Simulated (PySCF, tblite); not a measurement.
Species: C₂H₈F₂N₂Si.
Numbering: `[NH2:1][SiH2:2][NH:3][CH2:4][CH:5]([F:6])[F:7]` (hydrogens: H8, H9 on N1; H10, H11 on Si2; H12 on N3; H13, H14 on C4; H15 on C5)

Computed with GFN2-xTB (tblite), gas phase: Langevin dynamics at 300 K from the optimised GFN2-xTB geometry, time step 0.5 fs, friction 0.01 fs⁻¹, 2000 steps. Over the second half of the run the saved frames average 282 K.

Frame at 250 fs, instantaneous temperature 228 K:
```
atom  x, y, z in Å
N1      2.489    0.365   -0.317
Si2     1.032   -0.445   -0.642
N3      0.033    0.345    0.540
C4     -1.371    0.111    0.755
C5     -2.259    0.235   -0.491
F6     -1.985   -0.862   -1.290
F7     -3.535    0.144   -0.117
H8      3.331   -0.171   -0.438
H9      2.691    0.882    0.520
H10     1.221   -1.896   -0.499
H11     0.513   -0.105   -1.924
H12     0.182    1.377    0.634
H13    -1.784    0.911    1.378
H14    -1.538   -0.955    1.111
H15    -2.059    1.178   -0.996
```

Frame at 425 fs, instantaneous temperature 242 K:
```
atom  x, y, z in Å
N1      2.346    0.814   -0.400
Si2     1.136   -0.448   -0.200
N3     -0.106    0.559    0.461
C4     -1.356    0.015    0.833
C5     -2.266   -0.234   -0.432
F6     -1.865   -1.380   -0.979
F7     -3.642   -0.434   -0.085
H8      3.262    0.583   -0.750
H9      2.461    1.465    0.390
H10     1.088   -1.635    0.617
H11     0.938   -0.768   -1.606
H12    -0.243    1.525    0.119
H13    -1.905    0.547    1.605
H14    -1.242   -1.004    1.241
H15    -2.229    0.595   -1.156
```

Frame at 625 fs, instantaneous temperature 224 K:
```
atom  x, y, z in Å
N1      2.008    1.602   -0.574
Si2     1.087    0.295    0.031
N3     -0.522    0.926    0.189
C4     -1.627    0.294    0.753
C5     -2.449   -0.307   -0.395
F6     -1.794   -1.324   -1.007
F7     -3.541   -1.033    0.104
H8      2.918    1.540   -1.036
H9      1.870    2.487   -0.070
H10     1.732   -0.193    1.333
H11     1.153   -0.802   -1.037
H12    -0.731    1.833   -0.176
H13    -2.266    1.066    1.186
H14    -1.317   -0.553    1.409
H15    -2.787    0.424   -1.103
```

Frame at 800 fs, instantaneous temperature 293 K:
```
atom  x, y, z in Å
N1      2.143    1.166    0.484
Si2     0.961   -0.040    0.771
N3     -0.460    0.804    0.313
C4     -1.778    0.243    0.422
C5     -2.244   -0.474   -0.800
F6     -1.293   -1.333   -1.370
F7     -3.267   -1.357   -0.410
H8      3.006    0.990    0.874
H9      2.174    1.776   -0.277
H10     0.793   -0.292    2.230
H11     1.284   -1.250    0.059
H12    -0.327    1.470   -0.411
H13    -2.444    1.048    0.742
H14    -1.763   -0.367    1.309
H15    -2.522    0.239   -1.555
```

Frame at 1000 fs, instantaneous temperature 252 K:
```
atom  x, y, z in Å
N1      2.379    1.141    0.987
Si2     1.245   -0.151    0.691
N3     -0.193    0.773    0.336
C4     -1.573    0.260    0.347
C5     -1.914   -0.647   -0.892
F6     -1.237   -1.800   -0.814
F7     -3.232   -1.003   -0.917
H8      3.175    1.036    1.603
H9      2.222    2.075    0.588
H10     0.692   -0.717    1.915
H11     1.783   -1.065   -0.284
H12    -0.015    1.617   -0.266
H13    -2.439    0.968    0.563
H14    -1.471   -0.512    1.172
H15    -1.680   -0.114   -1.895
```

Question: What do single points at PBE0/pcSseg-1 (PySCF, gas phase) give on these frames?

Answer: 
```
t (fs)  GFN2-xTB E above start (eV)  DFT E above lowest frame (eV)  HOMO (eV)  LUMO (eV)  dipole (D)
   250                         0.51                           0.12      -6.90       0.69        2.61
   425                         0.35                           0.00      -7.08       0.49        3.18
   625                         0.49                           0.01      -6.97       0.60        3.81
   800                         0.51                           0.20      -7.05       0.79        2.76
  1000                         0.65                           0.30      -6.88       0.64        2.91
```

Both levels order the frames alike by energy; measured from each level's lowest frame they differ by 0.13 eV at most. The HOMO–LUMO gap runs from 7.52 to 7.84 eV. These are instantaneous structures, not minima.

Question: And the isotropic GIAO shieldings (ppm) from the same runs?

Answer: 
```
atom  250 fs  425 fs  625 fs  800 fs  1000 fs   mean  range
  N1   263.4   243.6   255.0   272.9    256.5  258.3   29.3
 Si2   381.6   375.9   385.0   378.0    375.5  379.2    9.5
  N3   238.1   235.8   250.8   251.2    224.4  240.1   26.8
  C4   126.8   131.0   136.4   142.6    123.3  132.0   19.3
  C5    60.2    53.4    58.3    57.3     58.7   57.6    6.8
  F6   301.8   303.9   302.0   297.9    308.6  302.8   10.7
  F7   319.3   284.1   290.9   291.2    304.0  297.9   35.2
  H8    32.3    31.4    30.6    33.7     31.0   31.8    3.1
  H9    31.9    30.7    31.3    32.6     30.9   31.5    1.9
 H10    26.4    26.9    25.3    26.4     26.6   26.3    1.6
 H11    26.6    26.6    25.6    26.4     26.3   26.3    1.0
 H12    30.4    30.6    32.0    32.8     30.6   31.3    2.4
 H13    28.5    28.4    28.2    28.0     27.0   28.0    1.5
 H14    27.4    28.4    28.0    28.9     27.4   28.0    1.5
 H15    26.0    25.7    26.3    25.9     24.9   25.8    1.4
```

The cost below is that of the whole dynamics run. On Intel Xeon at 2.70 GHz, one thread, shared host with 64 logical CPUs at a one-minute load of 60, this took 24 s and 0.18 GiB of memory at its peak.
